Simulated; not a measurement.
Mulliken charges of CH$_{5}$FOSSi (`OC(F)[SiH2]S`) from ωB97M-V/def2-TZVPP (PBE0-D4/def2-TZVP geometry).

| atom | x (Å) | y (Å) | z (Å) | charge (e) |
| --- | --- | --- | --- | --- |
| O1 | -0.853 | 0.861 | 1.359 | -0.283 |
| C2 | 0.377 | 0.402 | 0.966 | 0.124 |
| F3 | 1.131 | 1.447 | 0.414 | -0.228 |
| Si4 | 0.259 | -0.953 | -0.381 | 0.234 |
| S5 | -1.173 | -0.225 | -1.797 | -0.268 |
| H6 | -1.420 | 0.932 | 0.577 | 0.191 |
| H7 | 0.907 | 0.088 | 1.870 | 0.100 |
| H8 | 1.582 | -1.212 | -0.996 | -0.006 |
| H9 | -0.332 | -2.192 | 0.178 | -0.006 |
| H10 | -0.395 | 0.801 | -2.187 | 0.141 |

Q: By hand: the dipole of these point charges (1 e Å = 4.8032 D).

A: Σ q r = (0.162, -0.366, 0.027) e Å, of length 0.401 e Å = 1.93 D.

Q: How does the dipole of the full density compare? (Best estimate.)

A: Computed: (0.045, -0.267, -0.137) e Å, 1.46 D; the point charges give 1.32 times that, at 34° from its direction.

Point charges leave out the atoms' own dipoles, such as those of lone pairs, and Mulliken's split depends on the basis, so the two needn't agree.

Wall times of runs on this molecule (10 atoms): PBE0-D4/def2-TZVPP single point, 2.5 s; wB97M-V/def2-TZVPP single point, 9.5 s; PBE0-D4/def2-TZVP relaxation, 30 s. They ran on 4 threads of Arm Neoverse V2. The hosts were shared, and the program was a development build.
